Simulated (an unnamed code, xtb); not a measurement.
# Ligand exchange: SiH2F2 + C3H8Si → SiH2(SiH3)F + C3H5F

Species: SiH2F2 `F[SiH2]F`, singlet; C3H8Si (prop-2-enylsilane) `C=CC[SiH3]`, singlet; SiH2(SiH3)F, singlet; C3H5F (allyl fluoride) `C=CCF`, singlet. The partners trade F for SiH3: Si–F and C–SiH3 bonds give way to Si–SiH3 and C–F.

Shapes, held fixed at every level: PBE0-D4/def2-TZVP. Flexible molecules stand in one conformer, not always the lowest. Programs: unnamed code, xtb 6.7.1. Electronic energies: no zero-point or thermal term.

Task: Estimate ΔE of this reaction.

Result: The highest level, CCSD(T)/CBS estimate, gives ΔE = +237.9 kJ/mol; the levels span +205.8 to +259.2. The column of differences is taken from that level and isn't an error. No measured value is set beside it here. The CBS estimate extrapolates MP2 from def2-TZVPP and def2-QZVPP and adds CCSD(T) − MP2 in the triple-zeta set, cores frozen. Core time is wall time times threads, on shared x86 and Arm servers, and rough.

```
               level                    kind  ΔE (kJ/mol)  less CCSD(T)/CBS estimate core time (sum over the molecules)
            GFN1-xTB          semi-empirical       +259.2                      +21.3                                  –
   PBE-D4/def2-TZVPP                     GGA       +205.8                      -32.1                               13 s
r2SCAN-D4/def2-TZVPP                meta-GGA       +225.9                      -12.0                               22 s
 B3LYP-D4/def2-TZVPP           global hybrid       +223.0                      -14.9                               19 s
  wB97M-V/def2-TZVPP  range-separated hybrid       +233.8                       -4.1                               46 s
  wB97X-V/def2-TZVPP  range-separated hybrid       +222.0                      -15.9                               34 s
   B2PLYP/def2-TZVPP           double hybrid       +231.5                       -6.4                               23 s
      MP2/def2-TZVPP     perturbation theory       +253.5                      +15.6                                  –
CCSD(T)/CBS estimate   coupled cluster or CI       +237.9                        0.0                            7.9 min
```

Run times, on various AMD EPYC, Arm Neoverse and Intel Xeon processors (where recorded), for example: B3LYP-D4/def2-TZVPP single point in the unnamed code (4 runs, 5 to 12 atoms), 0.75 to 4 s each on 2 to 4 threads; wB97M-V/def2-TZVPP single point in the unnamed code (4 runs, 5 to 12 atoms), 2 to 8.5 s each on 2 to 4 threads; CCSD(T)/def2-TZVPP single point in the unnamed code (4 runs, 5 to 12 atoms), 1.7 s to 2 min each on 2 to 4 threads. This isn't a like-for-like benchmark. Some hosts were shared with other jobs. The unnamed code was a development build.
